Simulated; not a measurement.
Results of a calculation; reference values are marked as such.
Initial-state core-level shifts of neutral tennessine when its valence configuration changes from [Rn] 5f14 6d10 7s2 7p5. Code: a radial shooting solver on a logarithmic mesh with Libxc functionals. Model: Dirac Kohn-Sham, PBE, spin-unpolarised, spherical densities, point nucleus; open shells are shared between the two j in proportion to 2j + 1. Shifts are changes of the shell-averaged eigenvalues in eV (positive: less bound).

\begin{tabular}{lrrrr}
valence & 2p & 3s & 4s & 4f \\ \hline
5f14 6d9 7s2 7p6 & -4.876 & -4.835 & -4.773 & -4.761 \\
5f14 6d10 7s1.5 7p5.5 & -1.093 & -1.095 & -1.098 & -1.097 \\
5f13 6d10 7s2 7p6 & -15.555 & -16.634 & -16.132 & -16.094 \\
5f14 6d9.5 7s2 7p5.5 & -2.434 & -2.414 & -2.384 & -2.378 \\
5f14 6d10 7s1 7p6 & -2.167 & -2.173 & -2.179 & -2.177 \\
5f13.5 6d10 7s2 7p5.5 & -7.734 & -8.269 & -8.025 & -8.007 \\
\end{tabular}

Cost: 7 timed runs behind this took 0.31 to 0.33 s of wall time each (median 0.32 s), on one thread (processor not recorded).
